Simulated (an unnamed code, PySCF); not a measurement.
Reaction 5 R1 + R2 → P1 + P2 + 2 P3 + 2 P4, each structure at its B3LYP-D3(BJ)/def2-TZVP stationary point, reached from a drawn start (curvature not checked).
P1: CH4 (SMILES C), charge 0, multiplicity 1.
R1, H2 (SMILES [H][H]) (charge 0, multiplicity 1, Z-matrix in Å and degrees):
```
H
H 1 0.7440
```
P2: H2O (SMILES O), charge 0, multiplicity 1.
P3: HCl (SMILES Cl), charge 0, multiplicity 1.
P4, SiH4 (SMILES [SiH4]) (charge 0, multiplicity 1):
```xyz
5

Si     0.00000     0.00000     0.00000
H      0.85468     0.85468     0.85468
H     -0.85468    -0.85468     0.85468
H     -0.85468     0.85468    -0.85468
H      0.85468    -0.85468    -0.85468
```
R2: CH6Cl2OSi2 (SMILES C[Si](Cl)(Cl)O[SiH3]), charge 0, multiplicity 1.

P less R. No zero-point or thermal terms. One arrangement of each flexible species, with no search for the lowest.

Frozen-core correlation throughout.

Run with the unnamed code with Gaussian orbitals; PySCF for M06-2X and the D3/D4 terms. No computed number here is a measurement.

### Question
Give the reaction energy at the level BHLYP-D3(BJ)/def2-TZVPP.

### Answer
74.0 kcal/mol

### Question
Give the reaction energy at the level MP2/cc-pV(T+d)Z.

### Answer
82.0 kcal/mol

### Question
Predict the reaction energy from M06-2X/def2-TZVPP.

### Answer
83.3 kcal/mol
